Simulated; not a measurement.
The actinium ion Ac2+ inside a hard spherical wall (all orbitals vanish at R), configuration held at [Rn] 7s1 and not refilled when levels cross. Calculated with a radial shooting solver on a logarithmic mesh with Libxc functionals: scalar-relativistic Kohn-Sham, r2SCAN, spin-polarised, spherical densities, finite nucleus; open shells are filled with parallel spins first (spin-orbit coupling, left out, can overturn this in heavy ions); meta-GGA in the generalised Kohn-Sham scheme; Fermi nuclear charge, rms radius 5.6697 fm. Eigenvalues in eV for spin up, with the zero of energy where the potential of the charges vanishes at infinity; a dash marks a level that is unbound or too diffuse for the functional's potential to be trusted. A positive occupied level is held by the wall or, in an anion where self-interaction has pushed it up, behind a barrier. The pressure on the wall is -dE/dV.

| R (bohr) | E (hartree) | kinetic (hartree) | e(5d) | e(6s) | e(6p) | e(7s) | e(6d, empty) | e(7p, empty) | pressure (GPa) |
|---|---|---|---|---|---|---|---|---|---|
| free | -25693.9365 | 29796.332 | -95.880 | -55.524 | -34.429 | -15.047 | -14.291 | -10.221 | 0 |
| 20 | -25693.9365 | 29796.332 | -95.880 | -55.524 | -34.429 | -15.047 | -14.291 | -10.221 | < 0.0001 |
| 12 | -25693.9365 | 29796.332 | -95.880 | -55.524 | -34.429 | -15.047 | -14.291 | -10.219 | < 0.0001 |
| 10 | -25693.9364 | 29796.333 | -95.875 | -55.519 | -34.424 | -15.042 | -14.287 | -10.188 | 0.00344 |
| 8 | -25693.9344 | 29796.357 | -95.803 | -55.450 | -34.360 | -14.961 | -14.230 | -9.853 | 0.115 |
| 7 | -25693.9275 | 29796.417 | -95.645 | -55.299 | -34.222 | -14.719 | -14.089 | -9.131 | 0.595 |
| 4 | -25693.3824 | 29799.409 | -91.362 | -51.676 | -30.669 | -1.372 | -7.823 | 12.862 | 126 |
| 3.5 | -25692.6879 | 29802.860 | -87.717 | -48.708 | -27.214 | 11.313 | -1.748 | 30.119 | 405 |
| 2.5 | -25685.8728 | 29831.602 | -68.052 | -28.366 | -0.301 | 94.639 | 40.452 | 131.30 | 6260 |

Time and hardware: 9 timed runs behind this took 0.32 to 0.37 s of wall time each (median 0.35 s), on one thread (processor not recorded).
